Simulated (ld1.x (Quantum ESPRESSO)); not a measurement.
# antimony (Sb): excitation energies, all-electron against ultrasoft

- Element: Sb (Z = 51)
- Generator: ld1.x (Quantum ESPRESSO) 7.5
- Type: ultrasoft
- Functional: LDA (PZ)
- Relativity: scalar-relativistic
- Frozen core: [Kr] 4d10
- Valence charge: 5
- Reference configuration: 5s2 5p3
- Partial waves: 5s (bound): rcut 1.30, rcutus 1.80 bohr; 5s channel at 1.2 Ry: rcut 1.30, rcutus 1.80 bohr; 5p (bound): rcut 2.20, rcutus 2.70 bohr; 5p channel at 1.45 Ry: rcut 2.20, rcutus 2.70 bohr; 5d channel at -0.15 Ry: rcut 1.90, rcutus 2.50 bohr
- Local potential: all-electron potential smoothed inside 2.40 bohr (lloc = -1)
- Core correction: Bessel-smoothed model core, default radius (core density twice the valence density)
- Augmentation charge: built from norm-conserving waves at rcut, not smoothed further

Energies are relative to the spin-unpolarised reference configuration 5s2 5p3; without spin polarisation the order of configurations can differ from experiment. Spin-polarised rows fill each open shell by Hund’s rule, majority spin first. Not all tests gave a result: 1 of 9 tests not solved or not reliable. Left out of the table: 5s1 5p0 (pseudo-atom not self-consistent, printed error -820 meV). The frozen-core shift is the all-electron ΔE with the core orbitals held at their reference shape minus the fully relaxed ΔE.

```json
{"valence configuration": "5s2 5p2", "charge": "+1", "ΔE all-electron (eV)": "8.521", "error AE − PS (meV)": "-7.3", "frozen-core shift (meV)": "+8.2"}
{"valence configuration": "5s2 5p1", "charge": "+2", "ΔE all-electron (eV)": "24.774", "error AE − PS (meV)": "-43", "frozen-core shift (meV)": "+54"}
{"valence configuration": "5s2 5p0", "charge": "+3", "ΔE all-electron (eV)": "49.559", "error AE − PS (meV)": "-145", "frozen-core shift (meV)": "+195"}
{"valence configuration": "5s1 5p3", "charge": "+1", "ΔE all-electron (eV)": "17.339", "error AE − PS (meV)": "-50", "frozen-core shift (meV)": "+33"}
{"valence configuration": "5s1 5p4", "charge": "0", "ΔE all-electron (eV)": "8.209", "error AE − PS (meV)": "-37", "frozen-core shift (meV)": "+9.9"}
{"valence configuration": "5s2 5p2.5", "charge": "+0.5", "ΔE all-electron (eV)": "3.355", "error AE − PS (meV)": "-1.7", "frozen-core shift (meV)": "+1.7"}
{"valence configuration": "5s2 5p3 (spin-polarised)", "charge": "0", "ΔE all-electron (eV)": "-1.092", "error AE − PS (meV)": "-0.1", "frozen-core shift (meV)": "+9.3"}
{"valence configuration": "5s2 5p2 (spin-polarised)", "charge": "+1", "ΔE all-electron (eV)": "7.930", "error AE − PS (meV)": "-8.1", "frozen-core shift (meV)": "+15"}
```

Levels in the configuration 5s2 5p2:

```csv
level,all-electron (eV),pseudo (eV)
5s,-20.957,-20.974
5p,-12.234,-12.248
```

Timing: the run behind this took 4 s of wall time on one thread (processor not recorded).
